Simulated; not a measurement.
Reactions of AlH7OSi2, SMILES `[SiH3][O][AlH][SiH3]`.

Computed with an electronic-structure code on PBE0-D4/def2-TZVP structures; ΔE is electronic, products minus reactants. CCSD(T)/CBS adds triple-zeta CCSD(T) − MP2 to the extrapolated MP2 energy (def2 sets, frozen cores). This one scheme is used for every species. Elements past krypton have def2 core potentials. For Cd, Sn outer-core shells are correlated without core-valence functions, which leaves a few kJ/mol of doubt a bond. Each species was taken in one conformer, which may not be the lowest. Close contacts that the SMILES don't draw, and that count in the energies: H···Al 1.90 Å in `C[Si]1([SiH3])[BH][AlH]1`.

(1) Order these by ΔE at CCSD(T)/CBS, lowest first. (An estimate is asked.)
A. `[SiH3][O][AlH][SiH3]` + `[CH3][AlH][SnH3]` → `[SiH3][AlH][SnH3]` + `[CH3][AlH][O][SiH3]`
B. `[SiH3][O][AlH][SiH3]` + CH₄ → `[CH3][AlH][SiH3]` + `O[SiH3]`
C. `[SiH3][O][AlH][SiH3]` + `CB(C)O[SiH3]` → `[CH3][AlH][SiH3]` + `CB(O[SiH3])O[SiH3]`
D. `[SiH3][O][AlH][SiH3]` + `OB(Cl)CF` → `F[CH2][AlH][O][SiH3]` + `OB([SiH3])Cl`
E. `[SiH3][O][AlH][SiH3]` + `N=CCF` → `FC/C=N\[SiH3]` + `[AlH2][O][SiH3]`
F. `[SiH3][O][AlH][SiH3]` + `C[O][Cd][OH]` → `[OH][Cd][O][SiH3]` + `[CH3][AlH][O][SiH3]`
G. `[SiH3][O][AlH][SiH3]` + `BC=O` → `O=CB[SiH3]` + `[OH][AlH][SiH3]`
H. `[SiH3][O][AlH][SiH3]` + `C[SiH]1[BH][AlH]1` → `C[Si]1([SiH3])[BH][AlH]1` + `[OH][AlH][SiH3]`

Largest T1 diagnostic: 0.021, for `BC=O`.

Results:

(1) F (-214.8 kJ/mol), E (-17.6 kJ/mol), A (-5.5 kJ/mol), D (+29.0 kJ/mol), C (+38.8 kJ/mol), H (+54.0 kJ/mol), G (+117.3 kJ/mol), B (+172.5 kJ/mol).

Wall times of runs on species here (5 to 15 atoms): PBE0-D4/def2-TZVP relaxation (22 runs), 0.85 s to 5 min each on 2 to 4 threads, plus one NVIDIA H100 GPU for one of the runs; PBE0-D4/def2-TZVP vibrational analysis (18 runs), 1.7 s to 5.7 min each on 2 to 4 threads. They ran on various AMD EPYC, Arm Neoverse and Intel Xeon processors (where recorded). Some hosts and some GPUs were shared with other jobs. The program was a development build.
